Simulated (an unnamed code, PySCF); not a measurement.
fluoronium with 1 HF (F₂H₃), SMILES F.[FH2+] (of its parts, which are bonded in the computed structure), charge +1, multiplicity 1.

Geometry: ωB97X-D3(BJ)/def2-TZVP.

Vertical ionisation energy (IE) and electron affinity (EA) in eV. Rows of orbital energies are one-electron estimates. Where ΔSCF, EOM or ADC give a negative EA the extra electron is unbound and the value depends on the basis.

```csv
level,IE,EA
"−ε(HOMO), −ε(LUMO), B3LYP/def2-TZVPD (PySCF)",20.56,7.00
"−ε(HOMO), −ε(LUMO), ωB97X/def2-TZVPD (PySCF)",23.45,4.12
"−ε(HOMO), −ε(LUMO), PBE/def2-TZVPD (PySCF)",18.58,7.55
ADC(2)/aug-cc-pVDZ (PySCF),23.45,4.51
"ΔSCF, PBE0/def2-TZVPD (unnamed code), final states of multiplicity 2 and 2",24.27,4.75
"ΔSCF, PBE/def2-TZVPD (unnamed code), final states of multiplicity 2 and 2",23.59,5.02
```

Question: What vertical singlet–triplet gap does ΔSCF give with PBE0/def2-TZVPD (unnamed code) and with PBE/def2-TZVPD (unnamed code)? (An estimate is asked for; the answer gives what the named calculation found.)

Answer: 12.20 and 11.30 eV (triplet above singlet where positive).

Question: Give the lowest 1s main lines (those of the lightest heavy element) from CVS-ADC(2)-x/aug-cc-pVDZ (PySCF, non-relativistic), with pole strengths. (An estimate is asked for; the answer gives what the named calculation found.)

Answer: 704.8 eV (1.61), 704.8 eV (1.61).

Question: Beyond the first one, list the lowest photoelectron lines from ADC(2)/aug-cc-pVDZ (PySCF 2.14.0) with their pole strengths (two spins summed). (The exact figures need the calculation; the answer reports its results.)

Answer: 23.72 eV (1.79), 23.98 eV (1.79), 25.41 eV (1.79), 27.94 eV (1.81), 30.41 eV (1.81).
